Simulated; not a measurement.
`CC[SiH]1CO1` + `N[SiH3]` → `[SiH3]N[SiH]1CO1` + ethane  (ligand exchange at the Si–C bond)

Isolated molecules relaxed with PBE0-D4/def2-TZVP; ΔE leaves out vibrations. CCSD(T)/CBS is the MP2 limit (def2-TZVPP, def2-QZVPP) plus CCSD(T) − MP2 in def2-TZVPP, frozen cores. This one scheme is used for every species. Functionals use def2-TZVPP. Each species was taken in one conformer, which may not be the lowest.

`CC[SiH]1CO1`:

Cartesian coordinates in Å:
```
C -0.249 -0.902 -1.779
C -0.672 0.163 -0.766
Si -0.001 -0.151 0.938
C 0.710 1.121 2.004
O 1.592 0.226 1.228
H -0.675 -0.702 -2.764
H -0.578 -1.899 -1.475
H 0.838 -0.934 -1.889
H -0.335 1.155 -1.080
H -1.765 0.212 -0.699
H -0.464 -1.438 1.514
H 0.815 0.988 3.079
H 0.785 2.160 1.689
```

`N[SiH3]`:

Cartesian coordinates in Å:
```
N 0.871 -0.224 -0.573
Si -0.470 0.200 0.417
H 0.942 0.152 -1.505
H 1.237 -1.162 -0.540
H -0.616 1.678 0.379
H -1.786 -0.386 0.022
H -0.179 -0.258 1.800
```

`[SiH3]N[SiH]1CO1`:

Cartesian coordinates in Å:
```
Si -1.146 0.009 -1.959
N -0.359 -0.504 -0.502
Si 0.570 0.414 0.589
C 0.972 -0.093 2.267
O 1.985 -0.199 1.170
H -0.869 1.457 -2.115
H -0.630 -0.735 -3.138
H -2.615 -0.214 -1.885
H -0.429 -1.489 -0.284
H 0.553 1.821 0.148
H 0.693 -1.069 2.660
H 1.277 0.601 3.049
```

`CC`:

Z-matrix (Å, degrees):
```
C
C 1 1.519
H 1 1.093 2 111.4
H 1 1.093 2 111.4 3 120.0
H 1 1.093 2 111.4 3 -120.0
H 2 1.093 1 111.4 3 180.0
H 2 1.093 1 111.4 3 -60.0
H 2 1.093 1 111.4 3 60.0
```

| level | ΔE (kJ/mol) |
| --- | --- |
| PBE0-D4 | -78.3 |
| ωB97X-V | -82.4 |
| r2SCAN | -82.3 |
| HF/def2-TZVPP | -94.9 |

What does CCSD(T)/CBS give? (An estimate is asked.)

Computed: -84.5 kJ/mol. The listed levels differ from it by 6.2, 2.1, 2.2, -10.4 kJ/mol.

Largest T1 diagnostic among the species: 0.013.

In def2-TZVPP, CCSD(T) changes the Hartree–Fock value by +9.9 kJ/mol (the triples alone add +1.2 kJ/mol) and MP2 changes it by +8.8 kJ/mol. From PBE to PBE0 (25 % exact exchange), in def2-TZVPP and without D4, ΔE moves by −3.9 kJ/mol.

CCSD(T)/CBS has its own doubt, a few kJ/mol and more with outer-core shells, so smaller differences from it don't rank the levels.

Wall-clock times of runs on species here (7 to 13 atoms): PBE0-D4/def2-TZVPP single point (4 runs), 0.6 to 3.2 s each on 2 to 4 threads; wB97X-V/def2-TZVPP single point (4 runs), 1.8 to 8.5 s each on 2 to 4 threads; PBE0-D4/def2-TZVP relaxation (4 runs), 2.7 to 43 s each on 2 to 4 threads; MP2/def2-QZVPP single point (2 runs), 21 to 30 s each on 4 threads; CCSD(T)/def2-TZVPP single point (4 runs), 3.6 s to 3.6 min each on 2 to 4 threads; CCSD(T)/def2-QZVPP single point (2 runs), 49 s to 4.8 min each on 2 to 4 threads. They ran on Arm Neoverse V1 or Arm Neoverse V2 (where recorded). Some hosts were shared, so the times are rough. The program was a development build.
